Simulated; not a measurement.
Basis sets compared for cis-[Co(NCS)2(acac)2]- (C₁₂H₁₄CoN₂O₄S₂⁻). Charge -1, multiplicity 1. Geometry PBE-D4/def2-SVP. The program on 2 threads of AMD EPYC 7R13 on a shared host and a share (18 GiB) of an NVIDIA H100 80GB HBM3; times are rough, and most runs start from earlier orbitals.

```xyz
35

C    -1.0886   -0.7438   -3.1403
C     3.3375    0.3127   -0.5933
C    -2.1859   -1.0130   -0.1114
C    -3.6684   -0.7143   -0.0621
C    -1.7462   -2.3538   -0.0873
C    -0.3960   -2.7403   -0.2254
C    -0.0269   -4.2094   -0.1611
C     0.6633    2.6860   -0.2212
C     0.5924    4.0982   -0.7683
C     1.1379    2.4699    1.0902
C     1.2311    1.1970    1.6919
C     1.8547    1.0657    3.0643
Co    0.4151   -0.0817   -0.6882
N    -0.1389   -0.4337   -2.4801
N     2.2820    0.0154   -1.0751
O    -1.4390    0.0160   -0.2242
O     0.5957   -1.9637   -0.4217
O     0.2896    1.7893   -1.0466
O     0.8749    0.0919    1.1612
S    -2.3469   -1.1633   -4.0830
S     4.7967    0.7024    0.0119
H    -4.2472   -1.5180    0.4320
H    -3.8443    0.2539    0.4444
H    -4.0184   -0.6195   -1.1129
H    -2.5021   -3.1423    0.0255
H    -0.8737   -4.8462    0.1565
H     0.8265   -4.3452    0.5328
H     0.3171   -4.5372   -1.1640
H     0.7309    4.8648    0.0174
H     1.3823    4.2249   -1.5383
H    -0.3812    4.2490   -1.2758
H     1.4747    3.3399    1.6694
H     1.7762    1.9972    3.6570
H     2.9307    0.8302    2.9140
H     1.3943    0.2211    3.6118
```

Single mean-field runs in def2-TZVP are fitted with def2-universal-jkfit. The restricted singlet is unstable towards broken spin symmetry in Hartree–Fock (as tested in another run); at PBE-D4/def2-SVP, PBE-D4/def2-TZVP, PBE0-D4/def2-SVP, PBE0-D4/def2-TZVP this wasn't settled. No other spin state of charge -1 was run. Another isomer (singlet) lies 0.13 eV lower at PBE0-D4/def2-TZVP; other spin states weren't run for this one.

| level | functions | energy (Eh) | HOMO (eV) | LUMO (eV) | wall time |
| --- | --- | --- | --- | --- | --- |
| PBE-D4/def2-SVP | 389 | -3052.8890 | -1.35 | 0.26 | 3.8 s |
| PBE0-D4/def2-SVP | 389 | -3052.9343 | -2.67 | 1.33 | 4.5 s |

(1) Estimate the rows for PBE-D4/def2-TZVP (with forces), PBE0-D4/def2-TZVP.

## Answers

(1) 
```json
{"level": "PBE-D4/def2-TZVP (with forces)", "functions": "761", "energy (Eh)": "-3054.3326", "HOMO (eV)": "-1.63", "LUMO (eV)": "0.05", "wall time": "6.5 s"}
{"level": "PBE0-D4/def2-TZVP", "functions": "761", "energy (Eh)": "-3054.3633", "HOMO (eV)": "-2.91", "LUMO (eV)": "1.22", "wall time": "5 s"}
```
